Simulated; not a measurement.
The numbers below are computed, except where a source is named.
Kinetic energies: the exact non-interacting value of the Kohn-Sham orbitals and orbital-free approximations, in hartree. Species: No2+ [Rn] 5f14; Ne [Ne]; Ac+ [Rn] 7s2; Tc [Kr] 4d5 5s2; Ge4+ [Ar] 3d10. Level of theory: non-relativistic Kohn-Sham, PBE, spin-polarised, spherical densities, point nucleus (a radial shooting solver on a logarithmic mesh with Libxc functionals). Every spin shell is full or empty, so the densities are truly spherical. Functionals are evaluated on that one density, not self-consistently.

| functional | No2+ | Ne | Ac+ | Tc | Ge4+ |
|---|---|---|---|---|---|
| exact | 32788.0 | 128.563 | 23720.9 | 4204.49 | 2071.59 |
| Thomas-Fermi | 31393 | 117.57 | 22666 | 3972.0 | 1943.5 |
| von Weizsacker | 10692 | 90.329 | 8101.3 | 1837.6 | 1002.3 |
| TF + vW | 42084 | 207.90 | 30768 | 5809.5 | 2945.9 |
| TF + vW/9 | 32581 | 127.61 | 23567 | 4176.1 | 2054.9 |
| TF + vW/5 | 33531 | 135.64 | 24287 | 4339.5 | 2144.0 |
| LC94 | 32801 | 128.35 | 23730 | 4207.9 | 2070.6 |
| APBEK | 32806 | 128.53 | 23735 | 4210.5 | 2072.3 |
| revAPBEK | 32846 | 129.14 | 23766 | 4218.7 | 2077.1 |
| Perdew 92 | 32583 | 127.63 | 23568 | 4176.5 | 2055.1 |
| Thakkar | 32514 | 128.30 | 23533 | 4183.2 | 2060.8 |
| Pearson | 32539 | 125.31 | 23533 | 4164.3 | 2046.3 |
| LKT | 37553 | 175.57 | 27350 | 5060.5 | 2545.8 |
| PG1 | 36494 | 167.19 | 26547 | 4878.8 | 2447.3 |
| DePristo-Kress | 32724 | 128.04 | 23677 | 4201.9 | 2068.5 |
| Ernzerhof | 32641 | 128.76 | 23613 | 4188.9 | 2062.9 |

Time and hardware: 5 timed runs behind this took 0.12 to 0.38 s of wall time each (median 0.23 s), on one thread (processor not recorded).
